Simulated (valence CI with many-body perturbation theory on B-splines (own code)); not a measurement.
**Th LXXVII: calculated level list**

Level of theory: configuration interaction combined with many-body perturbation theory (CI+MBPT): four valence electrons over a frozen Dirac-Fock core [Ne], radial functions for each j: 11 s, 11 p, 10 d, 8 f, 5 g, 2 h, with the one-electron correlation potential Σ1, the two-electron term Σ2, the three-electron term Σ3, Breit, model QED; selected CI, second order for the rest, scaled by the run's own slope (own B-spline code, finite nucleus).

No measured spectrum was set against this ion. As an estimate, large intervals hold to a few tenths of a per cent, small ones and those within an open d or f shell to about a per cent. Among the levels kept, up to 600 cm⁻¹ of a level comes from second order outside the variational space, and about a tenth of that is noise between levels of different J, which matters for small intervals.

Levels 136 to 165 of 165, with energies above the lowest level, (3s^2 3p1/2^2) J=0. "Leading %" is the weight of the configuration and term that name the level; weights of strongly mixed levels are sums over their largest components and can fall short. In the jj column 3d3/2^4 stands for four electrons in 3d with j = 3/2. Lifetimes count E1, E2, E3, M1 and M2 decay at the calculated energies, and are blank where another channel may lead or the interval is too uncertain; long ones can be off by a factor of two.

| No. | Configuration | Term | J | E (Ry) | Leading % | Lifetime | Second component | g | Leading jj |
| --- | --- | --- | --- | --- | --- | --- | --- | --- | --- |
| 136 | 3s3p²3d | ³P | 0 | 258.43 | 67 | 185 fs | 28 % 3s3p²3d ¹S |  | 3s 3p3/2^2 3d5/2 (96 %) |
| 137 | 3s3p²3d | ³P | 1 | 259.07 | 43 | 106 fs | 19 % 3s3p²3d ³S | 1.477 | 3s 3p3/2^2 3d5/2 (98 %) |
| 138 | 3s3p²3d | ³D | 3 | 259.15 | 42 | 133 fs | 21 % 3s3p²3d ¹F | 1.223 | 3s 3p3/2^2 3d5/2 (98 %) |
| 139 | 3p³3d | ³F° | 2 | 260.54 | 39 | 62.2 fs | 18 % 3p³3d ³D° | 0.995 | 3p1/2 3p3/2^2 3d3/2 (84 %) |
| 140 | 3s3p²3d | ³D | 3 | 260.77 | 74 | 66.2 fs | 6 % 3s3p²3d ³F | 1.289 | 3s 3p3/2^2 3d5/2 (99 %) |
| 141 | 3s3p²3d | ³P | 2 | 260.81 | 33 | 142 fs | 30 % 3s3p²3d ³D | 1.302 | 3s 3p3/2^2 3d5/2 (97 %) |
| 142 | 3p³3d | ⁵D° | 1 | 261.02 | 40 | 51.4 fs | 38 % 3p³3d ³D° | 1.005 | 3p1/2 3p3/2^2 3d3/2 (92 %) |
| 143 | 3s3p²3d | ³F | 4 | 261.12 | 61 | 41.4 fs | 17 % 3s3p²3d ¹G | 1.169 | 3s 3p3/2^2 3d5/2 (99 %) |
| 144 | 3p³3d | ⁵D° | 0 | 261.51 | 50 | 53.9 fs | 21 % 3p³3d ³P° |  | 3p1/2 3p3/2^2 3d3/2 (91 %) |
| 145 | 3p³3d | ³F° | 3 | 261.83 | 32 | 49.2 fs | 29 % 3p³3d ³G° | 1.046 | 3p1/2 3p3/2^2 3d3/2 (92 %) |
| 146 | 3s3p²3d | ³D | 3 | 262.05 | 50 | 48.6 fs | 18 % 3s3p²3d ¹F | 1.254 | 3s 3p3/2^2 3d5/2 (99 %) |
| 147 | 3p³3d | ³G° | 4 | 262.05 | 43 | 57.1 fs | 34 % 3p³3d ¹G° | 1.039 | 3p1/2 3p3/2^2 3d3/2 (87 %) |
| 148 | 3s3p²3d | ¹D | 2 | 262.17 | 45 | 74.7 fs | 28 % 3s3p²3d ³D | 1.076 | 3s 3p3/2^2 3d5/2 (98 %) |
| 149 | 3p³3d | ⁵D° | 2 | 263.36 | 21 | 44.7 fs | 12 % 3p³3d ¹D° | 1.160 | 3p1/2 3p3/2^2 3d3/2 (65 %) |
| 150 | 3s3p²3d | ¹P | 1 | 263.36 | 36 | 43.5 fs | 29 % 3s3p²3d ³P | 1.047 | 3s 3p3/2^2 3d5/2 (98 %) |
| 151 | 3s3p3d² | ⁵D° | 1 | 263.53 | 22 | 46.0 fs | 15 % 3p³3d ³P° | 1.217 | 3s 3p3/2 3d3/2^2 (60 %) |
| 152 | 3p³3d | ³F° | 2 | 263.97 | 52 | 52.2 fs | 15 % 3p³3d ¹D° | 0.841 | 3p1/2 3p3/2^2 3d3/2 (77 %) |
| 153 | 3p³3d | ³D° | 3 | 264.00 | 16 | 50.7 fs | 13 % 3p³3d ¹F° | 1.138 | 3p1/2 3p3/2^2 3d3/2 (61 %) |
| 154 | 3s3p²3d | ¹D | 2 | 264.50 | 35 | 39.4 fs | 26 % 3s3p²3d ³P | 1.113 | 3s 3p3/2^2 3d5/2 (97 %) |
| 155 | 3s3p3d² | ⁵D° | 0 | 265.08 | 70 | 38.2 fs | 20 % 3s3p3d² ³P° |  | 3s 3p3/2 3d3/2^2 (91 %) |
| 156 | 3s3p3d² | ⁵F° | 3 | 265.72 | 16 | 35.6 fs | 15 % 3s3p3d² ⁵G° | 1.081 | 3s 3p3/2 3d3/2^2 (76 %) |
| 157 | 3p³3d | ³S° | 1 | 265.80 | 16 | 38.2 fs | 14 % 3p³3d ³P° | 1.091 | 3p1/2 3p3/2^2 3d3/2 (62 %) |
| 158 | 3s3p3d² | ⁵F° | 2 | 266.12 | 19 | 34.7 fs | 12 % 3p³3d ³D° | 1.148 | 3s 3p3/2 3d3/2^2 (60 %) |
| 159 | 3s3p3d² | ³F° | 4 | 266.13 | 26 | 40.4 fs | 23 % 3s3p3d² ³G° | 1.144 | 3s 3p3/2 3d3/2^2 (86 %) |
| 160 | 3p³3d | ³D° | 1 | 266.62 | 23 | 29.7 fs | 18 % 3s3p3d² ⁵D° | 1.034 | 3p1/2 3p3/2^2 3d3/2 (67 %) |
| 161 | 3s3p3d² | ³P° | 2 | 268.32 | 26 | 32.2 fs | 17 % 3s3p3d² ⁵P° | 1.492 | 3s 3p3/2 3d3/2^2 (78 %) |
| 162 | 3s3p3d² | ³D° | 1 | 269.38 | 34 | 24.1 fs | 12 % 3s3p3d² ¹P° | 0.816 | 3s 3p3/2 3d3/2^2 (80 %) |
| 163 | 3s3p3d² | ³F° | 2 | 269.55 | 41 | 23.3 fs | 14 % 3s3p3d² ¹D° | 0.882 | 3s 3p3/2 3d3/2^2 (86 %) |
| 164 | 3s3p3d² | ³G° | 3 | 270.00 | 34 | 22.3 fs | 13 % 3s3p3d² ¹F° | 0.966 | 3s 3p3/2 3d3/2^2 (78 %) |
| 165 | 3s3p3d² | ³P° | 1 | 272.59 | 20 | 20.8 fs | 17 % 3s3p3d² ³D° | 1.056 | 3s 3p3/2 3d3/2^2 (81 %) |

The run behind this needed 3.5 min (wall time) on one thread of Arm Neoverse N1. The host was shared with other jobs.
